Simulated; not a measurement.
A set of 12 reactions (hydrogenolysis), with CCSD(T)/CBS values in kJ/mol:

| reaction | ΔE |
| --- | --- |
| `C#CC[SiH2][GaH2]` + H₂ → `C[SiH2][GaH2]` + `C#C` | -20.7 |
| `BC[SiH2]SC` + H₂ → `CS[SiH3]` + `BC` | 1.2 |
| `C[SiH](O)[AlH][OH]` + H₂ → `C[SiH2][AlH][OH]` + H₂O | 55.1 |
| `CC(Br)CCBr` + H₂ → `CCBr` + `CCBr` | -42.4 |
| `[NH2][Ga]([NH2])[O][SiH3]` + H₂ → `[NH2][GaH][O][SiH3]` + NH₃ | 12.8 |
| `C=C[SiH2]BC` + H₂ → `CB[SiH3]` + `C=C` | -20.8 |
| `O[Si](F)([SiH3])I` + H₂ → `F[SiH]([SiH3])I` + H₂O | 92.5 |
| `C/C=C/CCCC` + H₂ → `C/C=C/C` + `CCC` | -57.8 |
| `C[SiH](F)S[SiH3]` + H₂ → `F[SiH2]S[SiH3]` + CH₄ | -14.6 |
| `BC[O][GaH2]` + H₂ → `C[O][GaH2]` + BH₃ | -14.0 |
| `[CH3][GeH]([Cl])[C]#N` + H₂ → `[CH3][GeH2][Cl]` + `C#N` | 3.4 |
| `[SiH3][N]([SiH3])[Al]([Cl])[Cl]` + H₂ → `[Cl][AlH][Cl]` + `[SiH3]N[SiH3]` | 83.9 |

Program: an electronic-structure code. Geometries: PBE0-D4/def2-TZVP. ΔE: electronic, gas phase. CBS: MP2 limit from def2 TZ/QZ plus the TZ coupled-cluster correction, frozen cores. This one scheme is used for every species. Double bonds are as drawn, so ΔE can hold a change between cis and trans. DFT in def2-TZVPP. B3LYP here is the variant with VWN-RPA as its local correlation; programs differ in this. HSE06 is defined as in plane-wave codes. def2 core potentials past Kr. For Br, Ga, Ge, I outer-core shells are correlated without core-valence functions, which leaves a few kJ/mol of doubt a bond. Scalar relativity is left out up to krypton. One conformer a species, not always the lowest. Close contacts that the SMILES don't draw, and that count in the energies: S···B 2.10 Å in `BC[SiH2]SC`.

Question: Give the mean, mean absolute and largest difference (level minus CCSD(T)/CBS, kJ/mol) for: revPBE-D4, CAM-B3LYP-D4, ωB97X-V, B2PLYP, PBE-QIDH, PBE, r2SCAN, B3LYP, r2SCAN0, HSE06, BHLYP, MP2/def2-SVP, CCSD/def2-TZVPP, MP2/def2-QZVPP. (Estimate.)

Answer: Computed: 
```
          level   mean  mean absolute  largest
      revPBE-D4    6.7            7.9     26.2
   CAM-B3LYP-D4   -5.4            7.0    -16.2
        ωB97X-V   -3.0            3.5     -8.2
         B2PLYP   -7.8            8.5    -18.2
       PBE-QIDH   -2.0            3.8     -8.0
            PBE   -5.5            8.9    -19.2
         r2SCAN    0.7            5.1    -10.0
          B3LYP  -15.6           15.6    -32.5
        r2SCAN0   -2.9            4.8    -13.2
          HSE06   -7.9            8.5    -19.1
          BHLYP  -17.5           17.5    -42.1
   MP2/def2-SVP   -1.8            3.9    -10.2
CCSD/def2-TZVPP   -7.1            7.1    -16.8
 MP2/def2-QZVPP    6.9            6.9     13.2
```

The largest T1 diagnostic in the set is 0.015, for `BC[O][GaH2]` (customary mark 0.02).

CCSD(T)/CBS is a level of theory with its own doubt, and the functionals carry their triple-zeta basis error, so these figures describe this set and don't rank the functionals.

Wall-clock times of runs on species here (2 to 21 atoms): revPBE-D4/def2-TZVPP single point (35 runs), 0.1 to 13 s each on 2 to 4 threads, plus one NVIDIA H100 GPU for 2 of the runs; CCSD(T)/def2-SVP single point (35 runs), 0.1 to 13 s each on 2 to 4 threads, plus one NVIDIA H100 GPU for 2 of the runs; wB97X-V/def2-TZVPP single point (35 runs), 0.15 to 16 s each on 2 to 4 threads, plus one NVIDIA H100 GPU for 2 of the runs; PBE0-D4/def2-TZVP vibrational analysis (34 runs), 0.15 s to 8.5 min each on 2 to 4 threads, plus one NVIDIA H100 GPU for one of the runs. They ran on various AMD EPYC, Arm Neoverse and Intel Xeon processors (where recorded). Some hosts and some GPUs were shared with other jobs. The program was a development build.
